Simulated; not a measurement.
The gradient vanishes at this geometry of H4S2Si2.

```xyz
8

S     -2.0396    -0.9596    -0.4683
Si     1.6007    -0.9540    -0.2395
S     -0.1853     2.2004    -0.6503
Si    -0.2670     0.1581     0.0271
H     -2.7437    -0.5237     0.6063
H      1.6162    -2.3777     0.2134
H      2.8710    -0.2392     0.0893
H     -0.8525     2.6956     0.4221
```
Charge 0, spin multiplicity 1.

A frequency calculation with PBE/def2-TZVP, restricted follows. What does it show?

First-order saddle, 118i cm⁻¹. Harmonic wavenumbers (cm⁻¹): 118i, 99, 104, 132, 162, 332 (the lowest ones). The lowest imaginary mode moves mainly H8, H5. Stepping along it and relaxing lowers the energy by 5.15 kcal/mol: the bonds are kept (that point against this one: Si–Si 2.26 against 2.19 Å; sorted bond angles differing by up to 24°; H–S–Si–Si torsions 24/160° against 137°), and the point group is then C1 (minimum). Another start of this set ends 58.1 kcal/mol lower than the final point (bonds 4 H–Si, 4 S–Si; D2h).
